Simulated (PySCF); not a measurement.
**Spin states and ions at one geometry of [Pb(CCH)3]−**

PySCF 2.14.0, RKS r2SCAN, Pb def2-SVP with ECP60, C def2-SVP, H def2-SVP; non-relativistic Hamiltonian with scalar-relativistic core potentials where named; density fitting; no spin-orbit coupling; singlets restricted, open shells unrestricted. The geometry is relaxed for charge -1, singlet, vacuum:

```xyz
10

Pb    0.5341   -1.5688    0.0000
C    -0.3195   -0.2124    1.6961
C    -0.8409    0.3377    2.6661
H    -1.2823    0.8593    3.4970
C    -0.3195   -0.2124   -1.6961
C    -0.8409    0.3377   -2.6661
H    -1.2823    0.8593   -3.4970
C     2.6126   -0.5068    0.0000
C     3.7844   -0.1297    0.0000
H     4.7937    0.2428    0.0000
```

Energies count from the relaxed state; an electron taken off or put on is at rest in vacuum. Charges and spins are Mulliken's.

| state | energy (eV) | spin squared | charge on Pb1 (e) | spin on Pb1 (e) | dipole about the centre of mass (D) |
| --- | --- | --- | --- | --- | --- |
| charge -1, singlet, vacuum | 0.00 | 0.00 | 0.42 | 0.00 | 4.12 |
| charge -1, triplet, vacuum | 4.51 | 2.01 | 0.17 | 1.17 | 3.59 |

Task: What does the state charge 0, doublet, vacuum give?

Result: energy (eV) 3.86, spin squared 0.76, charge on Pb1 (e) 0.76, spin on Pb1 (e) 0.28, dipole about the centre of mass (D) 1.85.

With an electron taken off (doublet) the charges change, summed by element, by Pb +0.34 e, C +0.43 e, H +0.22 e. The vertical ionisation energy is 3.86 eV, against −ε(HOMO) = 1.56 eV of the relaxed state. The level lies 2.3 eV too high, as is usual for semilocal functionals and global hybrids, which keep a self-interaction error.

Open shells may have lower solutions than those found.

No frequency check is given that shows the relaxed geometry to be a minimum.

Timing: 4 timed runs behind this (inputs of 10 atoms) needed 11 s to 3.6 min of wall time each, on 2 threads of Arm Neoverse V1. The hosts were shared, so the times are rough.
